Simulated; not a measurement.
Species: Po74+. Configuration: [He] 2s2 2p5 3d1 (not the ground configuration).

Calculated with a radial shooting solver on a logarithmic mesh with Libxc functionals: Dirac Kohn-Sham, PBE, spin-unpolarised, spherical densities, finite nucleus; open shells fill j = l - 1/2 first; Fermi nuclear charge, rms radius 5.5628 fm.

Energy parts (Ry):
part                       energy
total                 -28582.5228
kinetic                35240.2028
electron-nucleus      -65288.1065
Hartree                 1774.4763
exchange-correlation    -309.0953

Orbitals (lengths in bohr, moments of r in powers of bohr; r(max) is where P^2 peaks; r(90%) holds 90 % of the orbital's charge):
orbital,occ.,eigenvalue (Ry),r(90%),r(max)
1s1/2,2,-7393.118,0.0285,0.009474
2s1/2,2,-1745.032,0.0996,0.05492
2p1/2,2,-1708.619,0.0866,0.03988
2p3/2,3,-1519.922,0.0980,0.04761
3s1/2,0,-723.8846,0.224,0.1467
3p1/2,0,-711.1969,0.213,0.1351
3p3/2,0,-658.6399,0.230,0.1484
3d3/2,1,-643.8545,0.201,0.1119
3d5/2,0,-631.4298,0.205,0.1156

The highest occupied level is 3d3/2 at -8760.1 eV. The configuration is held as typed, so some empty levels lie below it. The electron density at the nucleus is 3.098e+06 e/bohr^3.

Time and hardware: the calculation behind this took 0.08 s on one thread (processor not recorded).
